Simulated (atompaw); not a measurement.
# Building the PAW (atompaw) potential for In (LDA (PW92), scalar-relativistic).

The input file (atompaw 4.2.0.5):

```
In 49
LDA-PW scalarrelativistic loggrid 1500 logderivrange -3 5 201
5 5 4 0 0 0
5 1 1
0 0 0
c
c
c
c
v
c
c
c
v
c
v
2
2.40 1.75 2.10 2.10
y
2.95
n
y
0.45
n
y
1.85
n
modrrkj vanderbiltortho sinc
3 0.5 troulliermartins
2.40
2.40
2.15
2.15
2.40
2.40
PWSCFOUT
UPFDX 0.0125d0 UPFXMIN -7.d0 UPFZMESH 49.d0
END
```

Command:

```bash
atompaw < In.input > In.log
```

Output (summary file):

```
[... start of the log left out ...]
   Valence                  :     -400.11542411757506

 PAW parameters:
       lmax =            2
         rc =    2.4147670767205942
        irc =         1097
   rc_shape =    1.7510273743977014
    rc_vloc =    2.1014342202123588
    rc_core =    2.1014342202123588
   Vloc: Norm-conserving Troullier-Martins with l= 3;e=   5.0000E-01
   Projector type: modified RKKJ projectors + Vanderbilt ortho.
   Sinc^2 compensation charge shape zeroed at   1.7510E+00

 Number of basis functions     6
 No.   n  nodes  l      Energy         Cp coeff         Occ
  1    5    4    0   -0.6234187E+00 -0.1708542E+02  0.2000000E+01
  2  999    5    0    0.2950000E+01 -0.3513183E+00  0.0000000E+00
  3    5    3    1   -0.1983001E+00 -0.4114009E+01  0.1000000E+01
  4  999    4    1    0.4500000E+00  0.9519025E+01  0.0000000E+00
  5    4    1    2   -0.1375711E+01  0.1963850E+01  0.1000000E+02
  6  999    2    2    0.1850000E+01  0.1320525E+01  0.0000000E+00

 Eigenvalues of overlap operator (in the basis of projectors):
    1       -1.14111966E+01
    2       -6.24016926E-03
    3        3.75468205E+00
    4        7.41395793E+01
    5        1.06533705E+03
    6        5.60458013E+03

The overlap operator has at least one negative eigenvalue!
It might be not positive definite...
Program is stopping.
This probably means that your projectors are too similar
or that your PAW basis is incomplete.
Advice: try to change your input parameters (f.i. : reference energies).
```

The run stopped because the overlap operator built from these waves and projectors is not positive definite.

The run took about 2.7 s on one core of a shared server CPU.
